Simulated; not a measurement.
## Energy profile

The step: CH₅BO₃ ([CH3][O][B]([OH])[OH]) → BH₃O₂ ([OH][BH][OH]) + CH₂O ([CH2][O]); bonds formed: B1–H4; bonds broken: B1–O2, C3–H4 (atoms numbered as in the saddle structure below).

```
atom    x (Å)    y (Å)    z (Å)
  B1  -0.6077  -0.0212  -0.0315
  O2   1.1652  -0.6469  -0.1350
  C3   1.2833   0.5320   0.2700
  H4  -0.2635   1.0774   0.5003
  O5  -0.9965   0.1990  -1.3325
  O6  -1.1721  -0.8634   0.9032
  H7   1.4815   1.3555  -0.4339
  H8   1.5128   0.7476   1.3258
  H9  -1.3377  -0.5864  -1.7643
 H10  -1.0653  -1.7935   0.6977
```

Electronic energies by CCSD(T) at an estimated basis limit (MP2 extrapolated from triple and quadruple zeta, plus CCSD(T) − MP2 in triple zeta), on PBE0-D4/def2-TZVP structures; CH₅BO₃, closed shell; no counterpoise correction. Program: an electronic-structure code. Basis: def2-TZVPP and def2-QZVPP. Cores are frozen in the correlated methods. Extrapolation: Hartree–Fock as exp(−7.88 √X), correlation as X^−2.97.

Task: Give the profile in kJ/mol, counted from the start structure. (Judge from chemistry; the value comes from the calculation.)

Result: The calculation gives:
| point | kJ/mol |
| --- | --- |
| start structure | 0.0 |
| saddle | 348.4 |
| end structure | 209.3 |
| separated: BH₃O₂ (linked as [OH][BH][OH]; B1, H4, O5, O6, H9, H10; singlet) + CH₂O (linked as [CH2][O]; O2, C3, H7, H8; singlet) | 242.0 |

T1 diagnostic: at most 0.016.

For scale, one of the runs: CCSD(T)/def2-TZVPP, 225 basis functions, launched by `dft run in.yaml --threads 4 --pin off --events-out ev --progress --plain --max-ram 9574MiB`. The run took 3.4 min on 4 CPU threads of an AMD EPYC (shared host), with 4 GiB of host memory at its peak.
